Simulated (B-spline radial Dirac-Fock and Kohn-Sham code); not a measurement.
The Ar-like isoelectronic sequence (18 electrons), Z = 101 to 110

Calculated with an atomic code on a B-spline grid, using ΔSCF Dirac-Fock with Breit, self-energy and vacuum polarisation, finite nucleus, configuration average. Binding energies in eV, tabulated ground configurations ([Ne] 3s2 3p6 throughout). Correlation and solid-state effects are left out.

| ion | 2s | 2p1/2 | 3p1/2 | outermost level | NIST ionisation energy |
| --- | --- | --- | --- | --- | --- |
| Md⁸³⁺ | 36036.9 | 35151.9 | 13794.1 | 12134.3 (3p3/2) | 12130 ± 190 |
| No⁸⁴⁺ | ? | ? | ? | ? | ? |
| Lr⁸⁵⁺ | 38044.2 | 37132.1 | 14556.1 | 12711.8 (3p3/2) | 12710 ± 220 |
| Rf⁸⁶⁺ | 39084.6 | 38159.3 | 14949.7 | 13006.1 (3p3/2) | 13010 ± 240 |
| Db⁸⁷⁺ | 40150.5 | 39212.4 | 15352.0 | 13304.1 (3p3/2) | 13300 ± 250 |
| Sg⁸⁸⁺ | 41242.6 | 40292.4 | 15763.4 | 13605.8 (3p3/2) | 13600 ± 300 |
| Bh⁸⁹⁺ | 42361.9 | 41400.5 | 16184.1 | 13911.2 (3p3/2) | 13900 ± 300 |
| Hs⁹⁰⁺ | 43510.2 | 42537.9 | 16614.6 | 14220.4 (3p3/2) | 14200 ± 300 |
| Mt⁹¹⁺ | 44685.0 | 43705.5 | 17054.9 | 14533.4 (3p3/2) | 14500 ± 300 |
| Ds⁹²⁺ | 45890.8 | 44905.1 | 17505.8 | 14850.2 (3p3/2) | 14800 ± 400 |

Q: Fill in the row of No⁸⁴⁺.

A: 2s 37029.2, 2p1/2 36130.1, 3p1/2 14171.0, outermost 12421.2 (3p3/2), NIST 12420 ± 200 eV.

NIST's values are for the lowest levels; a dash marks a value that is missing or belongs to another shell. Their kind here: theoretical.
